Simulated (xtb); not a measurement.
Input for xtb:
```
$ xtb mol.xyz --gfn 2 --opt vtight --json

# file mol.xyz
2

N      0.73667214     0.04389029    -0.03046006
P     -0.76239884     0.00820046    -0.03509950
```

Question: Give the dipole moment at the level GFN2-xTB in xtb.

Answer: 1.90 D

Question: Give the HOMO-LUMO gap at the level GFN2-xTB.

Answer: 3.22 eV
